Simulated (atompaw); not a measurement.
## Reading a pseudo-wave (curium)

Columns: radius, all-electron u(r) and pseudo u(r) of the 6p shell (level -25.95 eV) of curium in the configuration [Xe] 4f14 5d10 5f7 6s2 6p6 6d1 7s2 7p0; PBE, scalar-relativistic, PAW (atompaw) scheme, atompaw 4.2.0.5.

```tsv
r (bohr)	all-electron	pseudo
0.115	-0.2191	0.0093
0.231	0.3120	0.0370
0.346	0.0785	0.0811
0.462	-0.3560	0.1399
0.577	-0.4813	0.2093
0.692	-0.3204	0.2861
0.808	-0.0237	0.3669
0.923	0.2824	0.4462
1.038	0.5386	0.5208
1.154	0.7259	0.5877
1.269	0.8427	0.6426
1.385	0.9017	0.6843
1.500	0.9149	0.7107
1.615	0.8956	0.7216
1.731	0.8538	0.7174
1.846	0.7985	0.6992
1.962	0.7353	0.6687
2.077	0.6696	0.6287
2.192	0.6042	0.5818
2.308	0.5406	0.5301
2.423	0.4813	0.4774
2.538	0.4264	0.4254
2.654	0.3758	0.3758
2.769	0.3305	0.3305
2.885	0.2895	0.2895
3.000	0.2532	0.2532
```

Task: How many radial nodes do the two functions have?

Result: The all-electron 6p function has n − l − 1 = 4 (the table is too coarse to show those close to the nucleus); the pseudo-wave has 0, since the states of the same l below it are removed with the core.

Task: Is the pseudo-wave norm-conserving?

Result: No, it belongs to a PAW set: the norm inside the radius is not constrained, and the difference is carried by the augmentation charge.

Timing: the atompaw run behind this took 10 s (wall time) on one thread (processor not recorded).
